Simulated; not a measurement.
Problem. Sg, 106 electrons, occupied as [Rn] 5f13 6d4 7s2 7p1 (not the ground configuration). All-electron calculation, Dirac Kohn-Sham, PBE, spin-unpolarised, spherical densities, finite nucleus; open shells are shared between the two j in proportion to 2j + 1; Fermi nuclear charge, rms radius 5.97 fm (estimated from 0.836 A^(1/3) + 0.57 fm). Program: a radial shooting solver on a logarithmic mesh with Libxc functionals. Some entries of the table are withheld. Estimate them.

| orbital | occ. | eigenvalue (eV) | <1/r> (bohr^-1) |
|---|---|---|---|
| 1s1/2 | 2 | -165126.1 | 162.6 |
| 2s1/2 | 2 | -32681.75 | 42.71 |
| 2p1/2 | 2 | -31750.80 | 42.99 |
| 2p3/2 | 4 | -23780.26 | 26.91 |
| 3s1/2 | 2 | -8619.166 | 15.19 |
| 3p1/2 | 2 | (1) | 15.16 |
| 3p3/2 | 4 | (2) | 10.88 |
| 3d3/2 | 4 | (3) | 10.78 |
| 3d5/2 | 6 | (4) | 10.07 |
| 4s1/2 | 2 | -2384.476 | (5) |
| 4p1/2 | 2 | -2171.316 | 6.403 |
| 4p3/2 | 4 | -1641.509 | 4.944 |
| 4d3/2 | 4 | -1307.784 | 4.774 |
| 4d5/2 | 6 | -1217.471 | 4.522 |
| 4f5/2 | 6 | -778.1926 | 4.298 |
| 4f7/2 | 8 | -752.2736 | 4.204 |
| 5s1/2 | 2 | -585.3523 | 2.980 |
| 5p1/2 | 2 | -493.4929 | 2.873 |
| 5p3/2 | 4 | -348.8345 | 2.308 |
| 5d3/2 | 4 | -214.5980 | 2.097 |
| 5d5/2 | 6 | -193.4847 | 1.993 |
| 6s1/2 | 2 | -97.1633 | 1.282 |
| 6p1/2 | 2 | -66.8876 | 1.166 |
| 6p3/2 | 4 | -40.5925 | 0.9218 |
| 5f5/2 | 5.57143 | -40.1319 | 1.565 |
| 5f7/2 | 7.42857 | -36.3038 | 1.523 |
| 7s1/2 | 2 | -8.9341 | 0.4515 |
| 6d3/2 | 1.6 | -8.1221 | 0.6411 |
| 6d5/2 | 2.4 | -6.3621 | 0.5919 |
| 7p1/2 | 0.333333 | -3.6346 | 0.3482 |
| 7p3/2 | 0.666667 | -1.8181 | 0.2583 |

Solution. 
(1) 3p1/2 eigenvalue (eV): -8173.702
(2) 3p3/2 eigenvalue (eV): -6271.124
(3) 3d3/2 eigenvalue (eV): -5572.835
(4) 3d5/2 eigenvalue (eV): -5226.006
(5) 4s1/2 <1/r> (bohr^-1): 6.496

Timing: the calculation behind this took 0.3 s (wall time) on one thread (processor not recorded).
